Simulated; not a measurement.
The numbers below are computed, except where a source is named.
Valence configurations of At III. Code: a radial shooting solver on a logarithmic mesh with Libxc functionals. Model: scalar-relativistic Kohn-Sham, PBE, spin-polarised, spherical densities, finite nucleus; open shells are filled with parallel spins first (spin-orbit coupling, left out, can overturn this in heavy ions); Fermi nuclear charge, rms radius 5.5391 fm. Energies are relative to [Hg] 6p3; eigenvalues in eV for spin up.

| valence | E (eV) | moment (Bohr magnetons) | e(4f) | e(5d) | e(6p) | e(6s) |
|---|---|---|---|---|---|---|
| [Hg] 6p3 | 0.000 | 3 | -213.64 | -58.729 | -24.017 | -38.037 |
| [Xe] 4f14 5d10 6s1.5 6p3.5 | 7.163 | 3 | -214.55 | -59.585 | -24.392 | -38.592 |
| [Xe] 4f14 5d10 6p5 | 30.338 | 1 | -217.30 | -61.888 | -24.949 | - |
| [Xe] 4f13 5d10 6s2 6p4 | 201.45 | 3 | -236.63 | -66.156 | -25.502 | -40.591 |
| [Xe] 4f13 5d10 6s1 6p5 | 216.74 | 3 | -238.40 | -67.807 | -26.212 | -41.650 |
| [Xe] 4f13.5 5d10 6s2 6p3.5 | 98.321 | 3 | -225.07 | -62.425 | -24.770 | -39.324 |
| [Xe] 4f12 5d10 6s2 6p5 | 422.43 | 3 | -260.17 | -73.721 | -26.918 | -43.071 |
| [Xe] 4f12 5d9 6s2 6p6 | 470.99 | 3 | -267.63 | -79.259 | -28.127 | -45.195 |
| [Xe] 4f14 5d10 6s1 6p4 | 14.358 | 3 | -215.46 | -60.434 | -24.763 | -39.141 |
| [Xe] 4f14 5d8 6s2 6p5 | 78.711 | 3 | -228.10 | -69.595 | -26.594 | -42.475 |

NIST lists [Hg] 6p3 as the ground configuration; this level of theory agrees among the configurations tried. The energies are those of spherical high-spin densities, not of single terms.

Cost: 10 timed runs behind this took 0.37 to 0.39 s of wall time each (median 0.39 s), on one thread (processor not recorded).
